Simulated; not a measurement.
Results at the PBE0-D4/def2-TZVP geometry: size of the dipole moment (PBE/def2-TZVPP) 1.59 D; HOMO energy (PBE/def2-TZVPP) -6.85 eV; HOMO energy (B3LYP/def2-TZVPP) -8.18 eV.

Each molecule was computed in one conformer, which needn't be the lowest.

(1) Which molecule gave them?
A. `CCB(O)OC`
B. `COB(O)O[SiH3]`
C. `C=CCB(F)F`
D. `BC(F)(F)F`

## Answers

(1) A. The others give `C=CCB(F)F`: 1.28, -6.42, -7.35; `BC(F)(F)F`: 1.62, -8.42, -9.91; `COB(O)O[SiH3]`: 2.95, -7.14, -8.44.

B3LYP here is the variant with VWN-RPA as its local correlation; programs differ in this.

Wall times of runs on species here: PBE0-D4/def2-TZVP vibrational analysis (2 runs), 80 to 88 s each. They ran on 2 to 4 threads of AMD EPYC 9R45 (where recorded). Some shared hosts; development build.
